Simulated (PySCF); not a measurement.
## Gas-phase deprotonation enthalpies (298 K, kJ/mol) at the best site tried

These are calculated values, ωB97X-D3(BJ)/ma-def2-TZVP in PySCF (grid level 2) at geometries from PBE0-D3(BJ)/ma-def2-SVP. Enthalpies at 298.15 K use unscaled GFN2-xTB harmonic frequencies. These were taken at the GFN2-xTB minima.

| molecule | value | site or products |
| --- | --- | --- |
| 4-aminobenzonitrile, `N#Cc1ccc(N)cc1` (C7H6N2) | 1477 | `N#Cc1ccc([NH-])cc1` |
| 2-trifluoromethyl-2-propanol, `CC(C)(O)C(F)(F)F` (C4H7F3O) | 1524 | `CC(C)([O-])C(F)(F)F` |
| 2,4-difluoroaniline, `Nc1ccc(F)cc1F` (C6H5F2N) | 1530 | `[NH-]c1ccc(F)cc1F` |
| 3-methyl-2-butanol, `CC(C)[C@H](C)O` (C5H12O) | 1579 | `CC(C)C(C)[O-]` |
| 2-methyl-1-pentanol, `CCC[C@H](C)CO` (C6H14O) | 1579 | `CCCC(C)C[O-]` |
| allyltrimethylsilane, `C=CC[Si](C)(C)C` (C6H14Si) | 1590 | `C=C[CH-][Si](C)(C)C` |

Gas phase, one low conformer a species, no spin-orbit coupling; the best conformer of a species may have been missed, which can turn small differences round.

Time and hardware: 6 timed runs behind this (inputs of 14 to 21 atoms) took 5.5 to 26 min of wall time each (median 16 min), on one thread of various Arm Neoverse and Intel Xeon processors. The hosts were shared, so the times are rough.
